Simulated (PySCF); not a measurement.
**Predicted spectroscopic data**

PySCF 2.14 calculation with coordinates at the GFN2-xTB level and PBE0/pcSseg-1 with gauge-including orbitals; no relativistic terms, one conformer, rapidly exchanging positions averaged, isolated molecule.

Scale: $^{1}$H (31.72 ppm), $^{13}$C (186.93 ppm) against TMS (reference shieldings calculated alike). Splittings of carbon signals by F and P are missing where no couplings were computed. Where no couplings were computed, multiplicities follow the n + 1 count of equivalent neighbours, and m marks all less simple cases (inequivalent or close neighbours, rings, F or P nearby). Shifts are as computed. Against solution values, carbons near 30 ppm lie about +3 ppm off and those near 130 ppm about +5 ppm. Of 1211 compounds with measured shifts, 218 miss one by over three times the rms of a fit or turn the order of signals round; such compounds aren't used in these exercises. OH and NH positions are gas-phase values without hydrogen bonding to other molecules.

Compound 1 (C5H8NOP). $^{1}$H NMR (400 MHz, computed): δ 7.64 (m, 1H), 7.61 (m, 1H), 7.54 (m, 1H), 1.41 (m, 3H), 0.19 (br s, 2H). $^{13}$C{$^{1}$H} NMR (computed): δ 151.3 (CH), 148.4 (CH), 135.8 (C), 116.5 (CH), 27.1 (CH3). Structure: `CP(N)c1ccoc1`.

Compound 2 (C6H6NOP). $^{1}$H NMR (400 MHz, computed): δ 9.95 (m, 1H), 9.09 (m, 1H), 7.67 (m, 1H), 2.80 (s, 3H). $^{13}$C{$^{1}$H} NMR (computed): δ 206.6 (C), 197.9 (C), 180.2 (CH), 150.5 (CH), 129.8 (CH), 26.7 (CH3). Structure: SMILES CC(=O)c1ncccp1.

Of two timed runs behind this (PBE0/pcSseg-1 NMR shielding; inputs of 15 to 16 atoms), the shorter took 61 s of wall time and the longer 88 s, on one thread (processor not recorded).
